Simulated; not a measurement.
Values are calculated unless marked as measured or tabulated.
Fl, configuration [Rn] 5f14 6d10 7s2 7p2 (a chosen configuration; the ground configuration is not known). Code: a radial shooting solver on a logarithmic mesh with Libxc functionals. Model: scalar-relativistic Kohn-Sham, PBE, spin-polarised, spherical densities, point nucleus; open shells are filled with parallel spins first (spin-orbit coupling, left out, can overturn this in heavy ions); hard spherical wall at 2 bohr.

Radial electron density D(r) = 4 pi r^2 rho(r):

r (bohr),D(r) (e/bohr),spin D(r)
0.001458,109.6,0.000131
0.001913,132.6,0.000543
0.002492,154.2,0.00146
0.00327,172.6,0.00350
0.004258,182.8,0.00760
0.00559,182.0,0.0159
0.007278,170.7,0.0309
0.009477,155.7,0.0558
0.01244,150.7,0.0929
0.0162,169.1,0.132
0.02126,209.0,0.152
0.02769,239.2,0.118
0.03634,229.2,0.0326
0.04732,195.8,0.00204
0.06161,198.4,0.134
0.08087,236.7,0.268
0.1053,221.7,0.0947
0.1382,168.3,0.0417
0.18,179.1,0.449
0.2363,175.9,0.203
0.3076,105.2,0.153
0.4006,78.49,0.934
0.5258,77.68,0.0620
0.6846,54.00,0.931
0.8987,35.76,1.69
1.17,27.83,-0.0565
1.536,18.17,2.97

D(r) has 5 maxima, at r = 0.00480, 0.0300, 0.0883, 0.206, 0.466 bohr, and minima at 0.0117, 0.0534, 0.150, 0.391 bohr, inside which lie 1.76, 10.42, 30.20, 62.93 electrons.

Run time: the calculation behind this took 0.33 s on one thread (processor not recorded).
